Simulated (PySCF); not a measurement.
These 3 structures share the formula C9H9FO2. The calculation used PBE0-D3(BJ)/def2-SVP geometry optimisation, gas phase (PySCF). Energies are electronic, without zero-point or thermal terms, for one conformer each. No frequencies were run at this level. Point groups hold within 0.08 Å.

Problem. Rank from lowest to highest electronic energy at this level (kcal/mol).
A. `[CH3:1][CH2:2][O:3][C:4](=[O:5])[c:6]1[cH:7][cH:8][c:9]([F:10])[cH:11][cH:12]1` with C1–C2–O3–C4 179°, C2–O3–C4–O5 0°, O3–C4–C6–C7 180°
B. `[CH3:1][CH2:2][O:3][C:4](=[O:5])[c:6]1[cH:7][cH:8][cH:9][cH:10][c:11]1[F:12]` with C1–C2–O3–C4 83°, C2–O3–C4–O5 1°, O3–C4–C6–C7 179°
C. `[CH3:1][CH2:2][O:3][C:4](=[O:5])[c:6]1[cH:7][cH:8][cH:9][c:10]([F:11])[cH:12]1` with C1–C2–O3–C4 179°, C2–O3–C4–O5 0°, O3–C4–C6–C7 -179°

Solution. A (0.0), C (0.8), B (3.4).

Neighbours under 2.5 kcal/mol apart (CCOC(=O)c1ccc(F)cc1 and CCOC(=O)c1cccc(F)c1) can change places with a better method, another conformer or zero-point energy.

| SMILES | E (Eh) | E rel (kcal/mol) | dipole (D) | point group | A, B, C (MHz) |
| --- | --- | --- | --- | --- | --- |
| CCOC(=O)c1ccc(F)cc1 | -597.60280 | 0.0 | 1.97 | – | 2614, 433.5, 373.6 |
| CCOC(=O)c1cccc(F)c1 | -597.60160 | 0.8 | 0.74 | Cs | 1721, 531.9, 408.4 |
| CCOC(=O)c1ccccc1F | -597.59739 | 3.4 | 1.22 | C1 | 2010, 599.8, 483.5 |

Problem. As an exercise, what shares would exp(−E/RT) give at 2000 K from these electronic energies alone (no entropy, no degeneracies)?

Solution. RT = 3.974 kcal/mol: CCOC(=O)c1ccc(F)cc1 44.4 %, CCOC(=O)c1cccc(F)c1 36.7 %, CCOC(=O)c1ccccc1F 18.9 %.

Run times: 3 timed runs behind this (PBE0-D3(BJ)/def2-SVP geometry optimisation; inputs of 21 atoms) took 2.1 to 8.4 min of wall time each, on 1 to 2 threads of AMD EPYC or AMD EPYC 9R14 (where recorded). Some hosts were shared with other jobs, which can slow a run.
